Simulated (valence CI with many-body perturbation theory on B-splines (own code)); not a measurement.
## At⁶²⁺: E2, M1 decay

Computed by configuration interaction combined with many-body perturbation theory (CI+MBPT): five valence electrons over a frozen Dirac-Fock core [Ar], a basis of 7 s, 7 p, 8 d, 6 f, 4 g, 1 h functions for each j, with the one-electron correlation potential Σ1, the two-electron term Σ2, the three-electron term Σ3, Breit, model QED; selected CI, second order for the rest (own B-spline code, finite nucleus).

The last digits are not significant, and no measured levels were compared; by estimate large intervals hold to a few tenths of a per cent, small ones and those within an open d or f shell to about a per cent. The list stops below the first excitations out of the core. Only levels of the ground parity were solved; by the run's estimate the other parity begins above the list, which can be wrong where configurations are misplaced.

Lines 51 to 71 of 71 in falling wavelength, among levels below 2429900 cm⁻¹, chosen from the decays that carry over 1 % of a level's rate. Wavelengths and rates use the calculated energies. Electric multipoles are in the length gauge, E1 and E2 with the static RPA response of the core. S is in atomic units (e²a₀⁴ for E2 and M2, e²a₀⁶ for E3), for M1 in squared Bohr magnetons. Weak lines are less certain than strong ones. Lines between different terms over intervals too small for the method are left out, as are lines whose strength nearly cancels. The highest levels of a list are the least certain.

Levels are named by their leading jj configuration (3d3/2^4 stands for four electrons in 3d with j = 3/2), which in mixed levels can hold well under half, so a name can repeat and another be missing. Letters in brackets count levels of one name in rising energy.

```
λ vac (Å)                        Upper                        Lower  Type   A (s⁻¹)  S (a.u.)
    86.37  (3d3/2^2 3d5/2^3) J=7/2 [b]      (3d3/2^3 3d5/2^2) J=9/2    M1  5.78e+06  1.10e+00
    86.28      (3d3/2^3 3d5/2^2) J=9/2        (3d3/2^4 3d5/2) J=5/2    E2  3.17e+03  1.35e-04
    85.92  (3d3/2^2 3d5/2^3) J=7/2 [c]  (3d3/2^3 3d5/2^2) J=7/2 [b]    M1  6.92e+06  1.30e+00
    85.77  (3d3/2^2 3d5/2^3) J=7/2 [a]  (3d3/2^3 3d5/2^2) J=5/2 [a]    M1  7.82e+06  1.46e+00
    83.62  (3d3/2^2 3d5/2^3) J=9/2 [b]     (3d3/2^3 3d5/2^2) J=11/2    M1  6.17e+06  1.34e+00
    83.27  (3d3/2^3 3d5/2^2) J=5/2 [b]        (3d3/2^4 3d5/2) J=5/2    M1  2.19e+05  2.81e-02
    83.27  (3d3/2^3 3d5/2^2) J=5/2 [b]        (3d3/2^4 3d5/2) J=5/2    E2  1.42e+04  3.04e-04
    83.17  (3d3/2^2 3d5/2^3) J=9/2 [b]  (3d3/2^3 3d5/2^2) J=7/2 [a]    M1  4.28e+06  9.12e-01
    83.10  (3d3/2^2 3d5/2^3) J=7/2 [c]  (3d3/2^3 3d5/2^2) J=5/2 [b]    M1  2.98e+06  5.07e-01
    81.63  (3d3/2^2 3d5/2^3) J=7/2 [b]  (3d3/2^3 3d5/2^2) J=7/2 [a]    M1  4.61e+05  7.44e-02
    81.61  (3d3/2^2 3d5/2^3) J=3/2 [b]  (3d3/2^3 3d5/2^2) J=3/2 [a]    M1  2.94e+06  2.37e-01
    81.35  (3d3/2^2 3d5/2^3) J=5/2 [c]  (3d3/2^3 3d5/2^2) J=3/2 [a]    M1  5.35e+06  6.41e-01
    80.63  (3d3/2^3 3d5/2^2) J=7/2 [b]        (3d3/2^4 3d5/2) J=5/2    M1  8.19e+05  1.27e-01
    80.31  (3d3/2^2 3d5/2^3) J=7/2 [c]      (3d3/2^3 3d5/2^2) J=9/2    M1  6.55e+06  1.01e+00
    80.00      (3d3/2^3 3d5/2^2) J=1/2        (3d3/2^4 3d5/2) J=5/2    E2  1.09e+04  6.39e-05
    79.84  (3d3/2^2 3d5/2^3) J=5/2 [c]  (3d3/2^3 3d5/2^2) J=7/2 [a]    M1  9.72e+06  1.10e+00
    79.81  (3d3/2^2 3d5/2^3) J=3/2 [a]  (3d3/2^3 3d5/2^2) J=5/2 [a]    M1  1.28e+07  9.63e-01
    77.36  (3d3/2^2 3d5/2^3) J=1/2 [b]  (3d3/2^3 3d5/2^2) J=3/2 [a]    M1  1.15e+07  3.95e-01
    73.87  (3d3/2^2 3d5/2^3) J=3/2 [b]  (3d3/2^3 3d5/2^2) J=5/2 [a]    M1  5.09e+05  3.04e-02
    70.54  (3d3/2^2 3d5/2^3) J=7/2 [c]  (3d3/2^3 3d5/2^2) J=5/2 [a]    M1  2.47e+05  2.57e-02
    70.13  (3d3/2^3 3d5/2^2) J=3/2 [b]        (3d3/2^4 3d5/2) J=5/2    M1  1.46e+06  7.48e-02
```

Timing: the calculation behind this took 91 s of wall time on one thread of Arm Neoverse V2. The host was shared with other jobs, which can slow a run.
